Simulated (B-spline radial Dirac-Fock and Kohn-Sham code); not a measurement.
# Subshell cross sections of V¹⁷⁺, photon energy Ga Kα (9251.7 eV)

System: V¹⁷⁺, [He] 2s2 2p2.

Input of the calculation (task.json; shells as n, l, electrons):

```json
{"items": [{
  "Z": 23,
  "q": 17,
  "cfg": [[1, 0, 2], [2, 0, 2], [2, 1, 2]],
  "A": 51,
  "rrms": 3.6002,
  "do": ["binding", "quiet", "photo"],
  "hv": [70.0, 80, 600, 681.0, 800, 2000, 5360.0, 6000, 7530.0, 9251.7, 12000, 16800.0, 21800.0, 29500.0, 30000, 34700.0]
}]}
```

Command: `python xray_run.py task.json out`

Method: independent-particle photoionisation in a Dirac-Hartree-Slater potential with a Latter tail, all multipoles, thresholds from Dirac-Fock ΔSCF. Computed with a radial B-spline solver. The asymmetry parameter β is from the dipole term alone. Kinetic energies are from the vacuum level. Open shells are spread statistically over j, without multiplet splitting.

| subshell | electrons | binding (eV) | kinetic (eV) | σ (kb) | β |
| --- | --- | --- | --- | --- | --- |
| K (1s) | 2 | 6347.1 | 2904.6 | ? | ? |
| L1 (2s) | 2 | 1313.2 | 7938.5 | 0.966 | 2.00 |
| L2 (2p1/2) | 0.67 | 1259.4 | 7992.3 | 0.0560 | 0.68 |
| L3 (2p3/2) | 1.33 | 1250.7 | 8001.0 | 0.105 | 0.66 |

Q: What are σ and β for K (1s)?

A: σ = 11.6 kb, the largest of all subshells and 91 % of the total, and β = 2.00.
